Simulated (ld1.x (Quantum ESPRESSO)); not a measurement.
The numbers below are computed, except where a source is named.
## Pseudopotentials across the periodic table

Generated with ld1.x 7.5 (TM, RRKJ, ultrasoft, PAW), atompaw 4.2 or ONCVPSP 4.0.1. The cutoff is in Ry: for ld1.x and atompaw files where the sum of valence levels is converged to 10 mRy in a Bessel basis, for ONCV files where the hardest occupied wave has 1 mHa per electron of residual kinetic energy. The error is the largest all-electron minus pseudo excitation energy over each file’s own test configurations (ionisations up to +4, promotions, holes and added fractions of an electron), all of which were solved. The labels leave out finer settings (local radius, basis sizes, second energies), which also bear on the numbers. Spin-polarised tests are not counted. The rows are a selection from randomly drawn settings: files with unsolved tests, undetermined cutoffs or missed reference levels are left out.

A true bound ghost makes a file unfit for plane-wave use even where its test errors are small: the radial tests pick states by their node count and pass the ghost by.

| element | potential | cutoff (Ry) | largest error (meV) | bound ghosts |
| --- | --- | --- | --- | --- |
| Ag | RRKJ, PBE, scalar-relativistic, rc 1.85/2.25/2.00 (spd), local s, core correction no, reference 4d10 5s0 5p0 | 40 | -1062 | none |
| In | TM, PBE, scalar-relativistic, rc 2.25/2.55/1.55 (spd), local s, core correction yes, reference 4d10 5s1.5 5p1.5 | 80 | -269 | none |
| Sn | TM, PBE, scalar-relativistic, rc 2.10/2.00 (sp), local s, core correction yes, reference 5s2 5p2 | 21 | -337 | none |
| Bi | TM, PBEsol, scalar-relativistic, rc 1.80/3.36 (sp), local s, core correction yes, reference 6s2 6p3 | 25 | -1118 | none |
| Po | TM, LDA (PZ), scalar-relativistic, rc 1.75/1.75/1.65 (spd), local p, core correction no, reference 6s1 6p5 | 40 | +230 | s |

Problem. Fill in the row for Ce: TM, PBE, scalar-relativistic, rc 3.00/3.65/2.20/4.00 (spdf), local p, core correction yes, reference 5d1 6s1 6p0.

Solution. cutoff 10 Ry, largest error -159 meV, bound ghosts: s.

Problem. Fill in the row for P: ultrasoft, PBE, fully relativistic, rc 1.80/2.10 (sp), local smoothed, core correction yes, reference 3s2 3p1.

Solution. cutoff 12 Ry, largest error +89 meV, bound ghosts: none.

Timing: 7 timed runs behind this took 1.6 to 3.4 s of wall time each (median 1.9 s), on one thread (processor not recorded).
